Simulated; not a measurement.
The numbers below are computed, except where a source is named.
Polarisability of the thorium ion Th+, [Rn] 6d1 7s2, at imaginary frequency. Level of theory: non-relativistic Kohn-Sham, exchange-only LDA, spin-polarised, spherical densities, point nucleus; open shells are filled with parallel spins first (spin-orbit coupling, left out, can overturn this in heavy ions); relativity is left out, which matters for an element this heavy (a radial shooting solver on a logarithmic mesh with Libxc functionals). Response by self-consistent Sternheimer equations with the Hartree and adiabatic exchange-only LDA kernel.

| w (hartree) | alpha1(iw) (bohr^3) |
|---|---|
| 0.00266 | 127.0 |
| 0.0143 | 125.7 |
| 0.0360 | 119.1 |
| 0.0697 | 102.3 |
| 0.118 | 76.93 |
| 0.186 | 51.67 |
| 0.280 | 33.06 |
| 0.413 | 21.16 |
| 0.605 | 13.62 |
| 0.892 | 8.565 |
| 1.35 | 5.051 |
| 2.12 | 2.714 |
| 3.59 | 1.284 |
| 6.94 | 0.4742 |
| 17.5 | 0.1086 |

Static values: alpha1 = 127.0 bohr^3 (18.82 angstrom^3; uncoupled 272.5). C6 = 1930, triple-dipole C9 = 171500 atomic units. One-pole (London) frequency 4 C6 / (3 alpha1^2) = 0.159 hartree, against 0.294 for minus the highest occupied eigenvalue. The dipole shielding factor is 0.988, as the force sum rule N/Z = 0.989 demands.

The calculation behind this needed 2.4 s of wall time on one thread (processor not recorded).
